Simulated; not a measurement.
Total energies of CH30Si21, an alloyed nanocrystal cut from the lattice of silicon (1 C, side) from the program at PBE-D4/def2-SVP, gas phase (1 Eh = 27.2114 eV = 2625.5 kJ/mol). The reference geometry is relaxed at PBE-D4/def2-SVP.

Cartesian coordinates in Å:
```
C 0.0460 -3.6378 0.6121
Si -0.3037 0.1895 4.0913
Si 0.6773 -4.3691 -2.8096
Si 3.0837 -2.3333 -0.7488
Si 0.2909 -0.1556 0.3162
Si 0.9153 -0.5597 -3.4237
Si 2.7926 1.8002 2.4399
Si -0.1040 4.0059 3.6851
Si 0.4846 3.6022 -0.0695
Si -2.1577 -2.2092 -1.7796
Si -2.0179 1.5958 -2.1813
Si -2.6146 1.9720 1.6061
Si 1.4593 -4.0394 -0.6069
Si 1.3350 -0.0437 2.4198
Si -1.0324 -2.0980 0.2860
Si -1.5514 2.1471 3.6985
Si -0.5062 -2.4373 -3.4405
Si 1.9571 -0.3539 -1.3249
Si -0.9870 1.7703 -0.0752
Si -0.3683 1.3692 -3.8477
Si 1.5485 3.7568 2.0242
Si -3.4447 -0.2752 -2.1503
H -0.6262 -4.5234 0.6557
H 0.4918 -3.5271 1.6259
H -1.2164 -1.0123 4.0753
H 0.3477 0.2643 5.4508
H -0.2438 -5.5638 -2.8792
H 1.8562 -4.6267 -3.7155
H 3.8092 -2.1454 0.5611
H 4.0968 -2.7224 -1.7975
H 1.9635 -0.7326 -4.4997
H 3.4862 1.9143 3.7753
H 3.8457 1.6233 1.3741
H 0.5494 4.1434 5.0386
H -0.8975 5.2617 3.4183
H 1.5032 3.4103 -1.1660
H -0.2779 4.8733 -0.3545
H -3.0422 -3.4368 -1.8172
H -2.8232 2.8528 -2.4226
H -3.5024 0.7524 1.5764
H -3.4728 3.1865 1.3493
H 2.1404 -5.3098 -0.1514
H 2.1091 -1.3234 2.6473
H -2.0537 -1.9690 1.3932
H -2.5792 2.3211 4.7936
H -1.1339 -2.5683 -4.8090
H 2.8589 0.8577 -1.3108
H 0.5120 2.5949 -3.8496
H -1.0241 1.2595 -5.2030
H 2.4656 4.9585 2.0528
H -4.4774 -0.1038 -1.0637
H -4.1673 -0.4059 -3.4689
```

```csv
state,geometry,energy (Eh)
charge 0 singlet,reference,-6130.74329
charge 1 doublet,reference,-6130.45953
charge 1 doublet,relaxed at PBE-D4/def2-SVP,-6130.46775
charge -1 doublet,reference,-6130.77289
free C atom (triplet),–,-37.75124
free Si atom (triplet),–,-289.12416
free H atom (doublet),–,-0.49863
```

Single mean-field runs in def2-SVP are fitted with def2-universal-jkfit.

(1) Work out the vertical ionisation energy to the doublet.

(2) Work out the vertical electron affinity, to the doublet.

(3) Give the fundamental gap IE − EA, the Mulliken electronegativity (IE + EA)/2 and the hardness (IE − EA)/2.

(4) How much does the charge 1 doublet relax, and what is the adiabatic ionisation energy?

(5) What is the binding energy per atom against free atoms?

(1) E(charge 1 doublet) − E(charge 0 singlet) = -6130.45953 − (-6130.74329) = 0.28376 Eh = 7.72 eV. For comparison, −ε of the highest occupied level is 6.17 eV at this level, 1.55 eV less.

(2) E(charge 0 singlet) − E(charge -1 doublet) = -6130.74329 − (-6130.77289) = 0.02960 Eh = 0.81 eV. The basis lacks diffuse functions, which makes affinities too small.

(3) From the values in Eh: IE − EA = 0.28376 − 0.02960 = 0.25416 Eh = 6.92 eV; (IE + EA)/2 = 4.26 eV; (IE − EA)/2 = 3.46 eV. The HOMO–LUMO gap of the same run is 4.09 eV, 2.83 eV smaller than the fundamental gap.

(4) Relaxation: -6130.45953 − (-6130.46775) = 0.00822 Eh = 0.22 eV. Adiabatic ionisation energy: 0.27554 Eh = 7.50 eV, without zero-point energy. 

(5) Atoms: 1 × (-37.75124) + 21 × (-289.12416) + 30 × (-0.49863) = -6124.31750 Eh. Binding: -6124.31750 − (-6130.74329) = 6.42579 Eh = 174.85 eV, or 3.36 eV for each of 52 atoms (no zero-point energy, no counterpoise term).

At PBE-D4/def2-SVP the gap within one spin of the charge 1 doublet nearly closes, so an electron or hole may be smeared out by delocalisation error. At PBE-D4/def2-SVP the highest occupied level of the charge -1 doublet lies above zero (up to 0.65 eV). By energy differences its removal costs 0.81 eV (vertical, to the charge 0 singlet, at PBE-D4/def2-SVP); self-interaction error and the lack of diffuse functions both raise the level.

Time and hardware: 4 timed runs behind this (PBE-D4/def2-SVP single point; inputs of 52 atoms) needed 7 to 11 s of wall time each, on one NVIDIA H100 GPU, with 2 threads of AMD EPYC 7R13. Launch command: `dft run in.yaml --threads 2 --pin off --events-out ev --progress --plain --max-ram 32768MiB --backend cuda --devices 0, --max-vram 18GiB`. The hosts and some GPUs were shared, so the times are rough. The program was a development build.
